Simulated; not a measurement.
`N[BH][Al]([Cl])[Cl]` + `[SiH3][Al]1[CH2][O]1` → `N[BH][Al]1[CH2][O]1` + `[SiH3][Al]([Cl])[Cl]`  (redistribution)

Calculated with an electronic-structure code (gas phase, PBE0-D4/def2-TZVP geometries, no zero-point term in ΔE). CBS: MP2 limit from def2 TZ/QZ plus the TZ coupled-cluster correction, frozen cores. Functionals use def2-TZVPP. One conformer a species, not always the lowest.

```tsv
level	ΔE (kJ/mol)
PBE	4.2
HF/def2-SVP	4.1
```

**Question.** What does CCSD(T)/CBS give? (Best estimate.)

**Answer.** The calculation gave: +5.7 kJ/mol. The listed levels differ from it by -1.5, -1.6 kJ/mol.

Largest T1 diagnostic among the species: 0.017.

Leaving LDA and LC-ωPBE aside and taking each functional with its dispersion term where it has one, the values, not all of them listed here, spread over 0.9 kJ/mol, from BHLYP-D4 to ωB97M-V.

CCSD(T)/CBS has its own doubt, a few kJ/mol and more with outer-core shells, so smaller differences from it don't rank the levels.

Wall times of runs on species here: PBE0-D4/def2-TZVP vibrational analysis (4 runs), 2.3 to 3.8 min each. They ran on 2 threads of Arm Neoverse V1 or Arm Neoverse V2 (where recorded). Some shared hosts; development build.
